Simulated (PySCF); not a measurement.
**Stationary points of LrCl₂⁺**

Level of theory: B3LYP/[Lr Stuttgart RSC 1997 with ECP60, Cl def2-SVP], scalar-relativistic core potentials, density fitting, no spin–orbit coupling, PySCF.

Relaxations began from a few typed shapes. The search is not exhaustive: other isomers or separated fragments can lie lower, and high-lying points may rest on an excited occupation.

Question: Order these stationary points by electronic energy, lowest first, in kJ/mol from the lowest minimum.
A. singlet C2v: Lr–Cl 2.358 Å (×2); Cl–Lr–Cl 108.6°
B. singlet D∞h: Lr–Cl 2.418 Å (×2); Cl–Lr–Cl 180.0°

Answer: A (0.0), B (63.8).

Question: Which of them are minima?

Answer: By energy in kJ/mol, 0.0: minimum; 63.8: saddle point, 2 imaginary modes.

Formally Lr is in oxidation state +3, d0. A d0 centre has no lone pair, yet it is C2v rather than linear: covalent bonding through the d orbitals favours lower symmetry. The polar-tensor charge on Lr, 1.91, is below the formal one.

For the lowest minimum: spin–orbit coupling, left out here, can matter for elements this heavy.

Timing: of two timed runs behind this (inputs of 3 atoms), the shorter took 21 s of wall time and the longer 36 s, on 4 threads (processor not recorded).
